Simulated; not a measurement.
The numbers below are computed, except where a source is named.
Mc, configuration [Rn] 5f14 6d10 7s2 7p3 (a chosen configuration; the ground configuration is not known). Code: a radial shooting solver on a logarithmic mesh with Libxc functionals. Model: scalar-relativistic Kohn-Sham, AM05, spin-polarised, spherical densities, point nucleus; open shells are filled with parallel spins first (spin-orbit coupling, left out, can overturn this in heavy ions).

X-ray form factor f0, the Fourier transform of the density (f0(0) = 115):

| sin(theta)/lambda (1/angstrom) | f0 (electrons) |
|---|---|
| 0.05 | 113.346 |
| 0.1 | 109.189 |
| 0.15 | 103.933 |
| 0.2 | 98.446 |
| 0.25 | 93.076 |
| 0.3 | 87.964 |
| 0.4 | 78.759 |
| 0.5 | 70.960 |
| 0.6 | 64.376 |
| 0.8 | 53.927 |
| 1 | 46.094 |
| 1.25 | 38.918 |
| 1.5 | 33.680 |
| 2 | 25.931 |

Cost: the run behind this took 0.49 s on one thread (processor not recorded).
